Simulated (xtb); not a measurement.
H$_{4}$Al, quartet, geometry from GFN2-xTB of the parent state (such geometries of metal compounds can be far from the true shape) (a state made from the parent by changing its charge; the spin is typed, not shown lowest).

Input for xtb:
```
$ xtb mol.xyz --gfn 1 --chrg 0 --uhf 3 --json

# file mol.xyz
5

Al     0.00000000     0.00000000     0.00000000
H      1.18926445    -0.20785140     1.09178746
H     -1.18488180     0.90443151     0.65391954
H     -0.59986665    -1.45031671    -0.43161723
H      0.59548400     0.75373660    -1.31408978
```

Question: What does this run give for the total energy, partial charges in atom order, dipole moment?

Answer: 
```
Property                                                              Value
-----------------------------  --------------------------------------------
total energy                                                     -2.9647 Eh
partial charges in atom order  Al1 0.01, H2 0.00, H3 0.00, H4 0.00, H5 0.00
dipole moment                                                        0.00 D
```
